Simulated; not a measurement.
Reaction (formal exchange of groups at the Se–Al bond): `C[Se][AlH2]` + `[F][GaH][F]` → `C[Se][Ga]([F])[F]` + `[AlH3]`

Calculated with an electronic-structure code (gas phase, PBE0-D4/def2-TZVP geometries, no zero-point term in ΔE). CBS: MP2 limit from def2 TZ/QZ plus the TZ coupled-cluster correction, frozen cores. This one scheme is used for every species. Functionals use def2-TZVPP. B3LYP here is the variant with VWN-RPA as its local correlation; programs differ in this. HSE06 is defined as in plane-wave codes. For Ga, Se outer-core shells are correlated without core-valence functions, which leaves a few kJ/mol of doubt a bond. Scalar relativity is left out up to krypton. Each species was taken in one conformer, which may not be the lowest.

```
             level  ΔE (kJ/mol)  difference from CCSD(T)/CBS
       LDA (SPW92)         40.1                          8.3
            PBE-D4         33.1                          1.3
         revPBE-D4         30.7                         -1.1
           BLYP-D4         27.1                         -4.7
         r2SCAN-D4         33.8                          2.0
            B97M-V         28.7                         -3.1
           PBE0-D4         32.8                          1.0
          B3LYP-D4         28.0                         -3.8
        r2SCANh-D4         33.7                          1.9
        r2SCAN0-D4         33.6                          1.8
          HSE06-D4         32.9                          1.1
          BHLYP-D4         27.2                         -4.6
      CAM-B3LYP-D4         30.4                         -1.4
           ωB97X-V         30.9                         -0.9
           ωB97M-V         33.4                          1.6
            B2PLYP         31.0                         -0.8
          PBE-QIDH         33.3                          1.5
               PBE         34.8                          3.0
            revPBE         33.2                          1.4
              BLYP         30.3                         -1.5
              PBE0         34.4                          2.6
             B3LYP         30.8                         -1.0
           r2SCANh         34.2                          2.4
           r2SCAN0         34.1                          2.3
             HSE06         34.5                          2.7
             BHLYP         30.3                         -1.5
         CAM-B3LYP         32.1                          0.3
RPA@PBE/def2-TZVPP         26.8                         -5.0
       HF/def2-SVP         25.7                         -6.1
      MP2/def2-SVP         27.6                         -4.2
     CCSD/def2-SVP         27.1                         -4.7
     HF/def2-TZVPP         27.0                         -4.8
    MP2/def2-TZVPP         31.5                         -0.3
SCS-MP2/def2-TZVPP         29.5                         -2.3
     HF/def2-QZVPP         28.1                         -3.7
    MP2/def2-QZVPP         32.7                          0.9
SCS-MP2/def2-QZVPP         31.1                         -0.7
      HF/CBS(def2)         28.3                         -3.5
     MP2/CBS(def2)         32.9                          1.1
    CCSD/CBS(def2)         31.4                         -0.4
       CCSD(T)/CBS         31.8                            0
```

Largest T1 diagnostic among the species: 0.015.

At CCSD(T), def2-SVP lies −5.0 kJ/mol from the extrapolated value and def2-TZVPP −1.4 kJ/mol. Leaving LDA and LC-ωPBE aside and taking each functional with its dispersion term where it has one, the values spread over 6.7 kJ/mol, from BLYP-D4 to r2SCAN-D4. LDA lies +5.3 kJ/mol from PBE without D4.

CCSD(T)/CBS has its own doubt, a few kJ/mol and more with outer-core shells, so smaller differences from it don't rank the levels.

Wall-clock times of runs on species here (4 to 8 atoms): HSE06-D4/def2-TZVPP single point, 0.4 s on 2 threads; PBE0-D4/def2-TZVPP single point (4 runs), 0.35 to 4.6 s each on 2 to 4 threads; LC-wPBE/def2-TZVPP single point (3 runs), 0.65 to 3.4 s each on 2 to 4 threads; r2SCAN0-D4/def2-TZVPP single point (4 runs), 0.7 to 7 s each on 2 to 4 threads; wB97M-V/def2-TZVPP single point (4 runs), 1.4 to 16 s each on 2 to 4 threads; PBE0-D4/def2-TZVP vibrational analysis (4 runs), 6 s to 3 min each on 2 to 4 threads. They ran on Arm Neoverse V1 or Arm Neoverse V2 (where recorded). Some hosts were shared with other jobs. The program was a development build.
